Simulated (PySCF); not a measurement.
From one molecule to another.

First species: C₇H₈O₂Si.
SMILES: `C=C=C([SiH2]C#CC)C(=O)O`

Second species: C5H4S.
InChI=1S/C5H4S/c1-2-3-4-5-6/h1,3-5H/b4-3+

Levels: PBE0/pcSseg-1 for dipole moment, HOMO energy, LUMO energy and HOMO–LUMO gap; GFN2-xTB for rotational constant A and rotational constant C. Geometries: GFN2-xTB. Each structure is a single optimised conformer of the isolated species, non-relativistic unless stated; the electronic structure was computed with PySCF and density fitting.

The conformers computed, where there is a choice (atom-mapped SMILES and torsion angles):
- `[CH2:1]=[C:2]=[C:3]([SiH2:4][C:5]#[C:6][CH3:7])[C:8](=[O:9])[OH:10]`: C2–C3–Si4–C5 117°, C2–C3–C8–O9 -5°, H–O10–C8–C3 179°
- `[CH:1]#[C:2]/[CH:3]=[CH:4]/[CH:5]=[S:6]`: C3–C4–C5–S6 180°

Values for the first species:

| Property | Result |
| --- | --- |
| Dipole moment | 1.90 D |
| HOMO energy | -7.48 eV |
| LUMO energy | -1.34 eV |
| HOMO–LUMO gap | 6.14 eV |
| Rotational constant A | 1.550 GHz |
| Rotational constant C | 0.563 GHz |

Estimate the same properties for the second species, and the change in each.

```tsv
property	first	second	second less first
dipole moment	1.90 D	3.17 D	+1.27 D
HOMO energy	-7.48 eV	-6.59 eV	+0.89 eV
LUMO energy	-1.34 eV	-3.20 eV	-1.86 eV
HOMO–LUMO gap	6.14 eV	3.39 eV	-2.75 eV
rotational constant A	1.550 GHz	23.495 GHz	+21.945 GHz
rotational constant C	0.563 GHz	0.960 GHz	+0.397 GHz
```

On the first: The dipole matches unit charges of opposite sign 0.40 Å apart (1 e·Å = 4.8032 D). A dipole of 1.90 D is allowed in C1, and pure rotational transitions are dipole-allowed.

On the second: The dipole equals about 10.6 × 10⁻³⁰ C·m (1 D = 3.33564 × 10⁻³⁰ C·m).

Run times: of two timed runs behind this (PBE0/pcSseg-1 NMR shielding; inputs of 10 to 18 atoms), the shorter took 23 s of wall time and the longer 39 s, on one thread of Arm Neoverse V2 (where recorded). Some hosts were shared with other jobs, which can slow a run.
